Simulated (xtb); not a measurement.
Input for xtb:
```
$ xtb mol.xyz --gfn 2 --chrg -1 --opt --json

# file mol.xyz
10

N     -0.01009119     0.04340499     1.42304124
C      0.01052094     0.03727816    -1.34847513
C      0.00951876     1.27111639     0.80655258
C     -0.01866129    -1.07909310     0.73279808
C     -0.00939255    -1.16524898    -0.65007356
C      0.01944991     1.20982281    -0.62434536
H      0.01863103     0.03103198    -2.44524323
H     -0.03443770    -2.00843931     1.32435294
H     -0.01732835    -2.12753783    -1.16290677
H      0.03515870     2.15785862    -1.17623123
```

Problem. What is the computed HOMO-LUMO gap (GFN2-xTB (xtb))?

Solution. 1.79 eV

Problem. What total energy at the end of the optimisation does GFN2-xTB give?

Solution. -428.5383 eV
